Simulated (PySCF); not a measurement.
## Core binding energy against partial charge

Compound: C3H3Br.
Bonds: C1–C2 (double), C2–C3 (double), C3–Br4. Hydrogens: H5, H6 on C1; H7 on C3.

Binding energies: PySCF, delta-SCF UKS SCAN, pcX-2 on the ionised atom, pcseg-1 elsewhere, spin-free X2C. Charges: PBE0/pcSseg-1 ground-state density, for the ionised atom.

| atom | environment | C 1s (eV) | Mulliken (e) | IAO (e) | Hirshfeld (e) | ESP (e) |
| --- | --- | --- | --- | --- | --- | --- |
| C2 | central carbon of cumulated double bonds | 290.84 | +0.009 | +0.023 | -0.011 | +0.281 |
| C1 | outer carbon of cumulated double bonds | 291.01 | -0.143 | -0.322 | -0.088 | -0.578 |
| C3 | outer carbon of cumulated double bonds | 291.77 | -0.289 | -0.269 | -0.071 | -0.446 |

Task: Give the correlation coefficient and slope of binding energy on charge for each scheme.

Result: Hirshfeld: r = -0.46, slope -5.7 eV per e; IAO: r = -0.52, slope -1.4 eV per e; ESP: r = -0.52, slope -0.6 eV per e; Mulliken: r = -0.93, slope -3.1 eV per e. On 3 points no scheme stands out.

Task: The point-charge model writes a binding energy as kq + V + constant, with V the potential of the other atoms' charges at the site. What does it give with the ESP charges?

Result: V = Σ 14.40 eV Å × q/r over all other atoms: -6.19 eV at C2, +8.16 eV at C1, +5.40 eV at C3. Fitting binding energy − V to q gives k = 15.9 eV per e and leaves an rms residual of 0.59 eV, against 0.34 eV for the fit on q alone. The model has no term for differences in relaxation between sites.

The unrestricted hole states depart most from a pure doublet (⟨S²⟩ = 0.75; over 0.85 named) for C 1s of C2 (0.89), which makes this value less certain. Geometry: PBE0-D3(BJ)/def2-SVP; no solvent, vibrations or thermal averaging.

Time and hardware: of two timed runs behind this (inputs of 7 atoms), the shorter needed 6 s of wall time and the longer 9.9 s, on one thread (processor not recorded). Of these: PBE0/pcSseg-1 NMR shielding, 6 s.
